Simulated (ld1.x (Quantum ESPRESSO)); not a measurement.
## At: one change to a TM potential, before and after

astatine (At), norm-conserving Troullier–Martins (Kleinman–Bylander form), made with ld1.x (Quantum ESPRESSO) 7.5 (PBE, fully relativistic). Core [Xe] 4f14 5d10, reference 6s2 6p3 (charge +2). Waves: 6p (bound): rc 1.90 bohr; 6d channel at 0.4 Ry: rc 1.70 bohr; 6s (bound): rc 1.65 bohr. Local part: the s channel. Core correction: none.

Open shells are filled in proportion to 2j + 1 (rel_dist='average').

All-electron outer shells of the reference configuration (PBE, scalar-relativistic, ld1.x):

```csv
shell,level (eV),outermost node (bohr),outermost maximum (bohr)
6s,-37.24,0.93,1.68
6p,-23.07,1.07,2.08
```

Change: wave 6s (bound): rc 1.65 bohr becomes 6s (bound): rc 2.36 bohr.

Cutoffs: the cutoffs (Ry, on a coarse ladder) from which the occupation-weighted sum of valence levels, in a spherical-Bessel basis at the reference potential, stays within 10 and 1 mRy of its value at 400 Ry; they do not see the model core or the augmentation charge, which bear on the density cutoff. Errors are all-electron minus pseudo energies relative to the spin-unpolarised reference configuration.

Task: Predict the effect on cutoff, ghosts and configuration errors.

Result: The potential gets softer (35 Ry and 70 Ry → 30 Ry and 55 Ry); both files keep a bound ghost (d); of the 7 tests that both files solve, the error grows in 6 and shrinks in 1 by more than 15 % and 0.3 meV (median size 6.3 → 9.9 meV). A larger radius leaves more room for a smooth pseudo-wave, so fewer plane waves are needed.

| quantity | base | changed |
| --- | --- | --- |
| cutoff, loose | 35 Ry | 30 Ry |
| cutoff, tight | 70 Ry | 55 Ry |
| loose cutoff by channel (10 mRy a level) | p 25 Ry, s 30 Ry | p 25 Ry, s 18 Ry |
| bound ghosts | d3/2, d5/2 | d3/2, d5/2 |
| error for 6s2 6p5, meV [ΔE -29.63 eV] | +6.3 | +17 |
| error for 6s2 6p4, meV [ΔE -18.93 eV] | +1.1 | +4.5 |
| error for 6s2 6p2, meV [ΔE 27.89 eV] | +2.0 | +7.0 |
| error for 6s2 6p1, meV [ΔE 65.32 eV] | +25 | +48 |
| error for 6s2 6p4.5, meV [ΔE -25.26 eV] | +2.9 | +9.7 |
| error for 6s1 6p5, meV [ΔE -5.75 eV] | +14 | +9.9 |
| error for 6s2 6p5.3, meV [ΔE -31.37 eV] | +9.1 | +22 |

 A true bound ghost makes a file unfit for plane-wave use even where its test errors are small: the radial tests pick states by their node count and pass the ghost by.

Of two timed runs behind this, the shorter took 3.3 s of wall time and the longer 3.5 s, on one thread (processor not recorded).
